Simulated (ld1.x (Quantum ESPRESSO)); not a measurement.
**LDA (PZ) PAW dataset for Tm, scalar-relativistic all-electron reference.**

ld1.x (Quantum ESPRESSO) 7.5 input, shortened:

```
&input
   title='Tm', zed=69., rel=1, dft='PZ', iswitch=3,
   config='[Xe] 4f13 5d0 6s1.5 6p0'
 /
 &inputp
   pseudotype=3, lpaw=.true., tm=.true., lloc=-2, rcloc=2.85,
   nlcc=.true., new_core_ps=.true.,
   which_augfun='BESSEL', rmatch_augfun=1.00
 /
8
5S  1  0   2.00   0.00  1.60  1.85  0.0
6S  2  0   1.50   0.00  1.60  1.85  0.0
5P  2  1   6.00   0.00  1.95  2.15  0.0
6P  3  1   0.00   0.00  1.95  2.15  0.0
5D  3  2   0.00   0.00  2.65  3.20  0.0
5D  3  2   0.00   2.70  2.65  3.20  0.0
4F  4  3  13.00   0.00  0.95  1.25  0.0
4F  4  3   0.00   1.15  0.95  1.25  0.0
 &test
   configts(1)='4f13 5s2 5p6 5d0 6s1.5 6p0'
 /
```

All-electron outer shells of the reference configuration (LDA (PZ), scalar-relativistic, ld1.x):

```
shell  level (eV)  outermost node (bohr)  outermost maximum (bohr)
   4p     -328.87                   0.26                      0.49
   4d     -174.66                   0.24                      0.50
   5s      -56.79                   0.59                      1.10
   5p      -30.29                   0.64                      1.26
   6s       -6.65                   1.49                      3.17
   4f       -6.53                      –                      0.49
   5d       -3.75                   0.72                      2.05
   6p       -3.31                   1.82                      4.28
```

Problem. Estimate the cutoffs (Ry, on a coarse ladder) from which the occupation-weighted sum of valence levels, in a spherical-Bessel basis at the reference potential, stays within 10 and 1 mRy of its value at 400 Ry.

Solution. 140 Ry and 200 Ry.

Problem. What does a ghost test show?

Solution. No extra level below or beside the all-electron valence levels (s, p, d, f tested).

Problem. Is the overlap operator S = 1 + Σ q|β⟩⟨β| positive definite (Bessel basis up to 400 Ry)?

Solution. Yes: its lowest eigenvalue is 0.15 (p channel).

Problem. Which valence shell sets the plane-wave cutoff?

Solution. 4f: its level needs 120 Ry to come within 1 mRy, against 25 Ry for 6s.

Problem. Tests: 4f13 5s2 5p6 5d0 6s2 6p0; 4f13 5s2 5p6 5d0 6s1 6p0; 4f13 5s2 5p6 5d0 6s0 6p0; 4f13 5s2 5p6 5d1 6s0 6p0; 4f12 5s2 5p6 5d1 6s1 6p0; 4f13 5s1 5p6 5d0 6s2 6p0; 4f12 5s2 5p6 5d0 6s0 6p0. Which has the largest error in its energy relative to the reference configuration, and how large is it?

Solution. 4f12 5s2 5p6 5d1 6s1 6p0, with -102 meV (all-electron minus pseudo) on +9.66 eV.

Run time: the run behind this took 3.9 s of wall time on one thread (processor not recorded).
